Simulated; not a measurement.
Q: The mean radii <r> (bohr) of the occupied orbitals of an atom or ion are listed with their occupations. Calculated with a radial shooting solver on a logarithmic mesh with Libxc functionals: scalar-relativistic Kohn-Sham, SCAN, spin-polarised, spherical densities, finite nucleus; meta-GGA in the generalised Kohn-Sham scheme; Fermi nuclear charge, rms radius of each element as measured or else 0.836 A^(1/3) + 0.57 fm.

| orbital | occ. | <r> |
|---|---|---|
| 1s down | 1 | 0.01105 |
| 1s up | 1 | 0.01105 |
| 2s up | 1 | 0.04632 |
| 2s down | 1 | 0.04632 |
| 2p up | 3 | 0.04520 |
| 2p down | 3 | 0.04520 |
| 3s up | 1 | 0.1202 |
| 3s down | 1 | 0.1202 |
| 3p up | 3 | 0.1278 |
| 3p down | 3 | 0.1278 |
| 3d up | 5 | 0.1174 |
| 3d down | 5 | 0.1174 |
| 4s up | 1 | 0.2571 |
| 4s down | 1 | 0.2571 |
| 4p up | 3 | 0.2832 |
| 4p down | 3 | 0.2832 |
| 4d up | 5 | 0.2926 |
| 4d down | 5 | 0.2926 |
| 4f up | 7 | 0.2807 |
| 4f down | 7 | 0.2807 |
| 5s up | 1 | 0.5164 |
| 5s down | 1 | 0.5164 |
| 5p up | 3 | 0.5889 |
| 5p down | 3 | 0.5889 |
| 5d up | 5 | 0.6730 |
| 5d down | 5 | 0.6729 |
| 6s up | 1 | 1.114 |
| 6s down | 1 | 1.112 |
| 6p up | 3 | 1.394 |
| 6p down | 3 | 1.387 |
| 5f up | 7 | 0.8920 |
| 5f down | 7 | 0.8889 |
| 6d up | 1 | 1.931 |

Name the element and its charge.

A: Z = 105, dubnium, charge +4: Db4+ in [Rn] 5f14 6d(up 1, down 0). The 1s radius gives Z: for a bare nucleus <r> = (2 gamma + 1)/(2Z) with gamma = sqrt(1 - (Z/c)^2), 0.01088 bohr for Z = 105, and screening makes it slightly larger (0.01105 here). The occupations add up to 101, and the charge is Z minus that.

The run behind this took 0.41 s of wall time on one thread (processor not recorded).
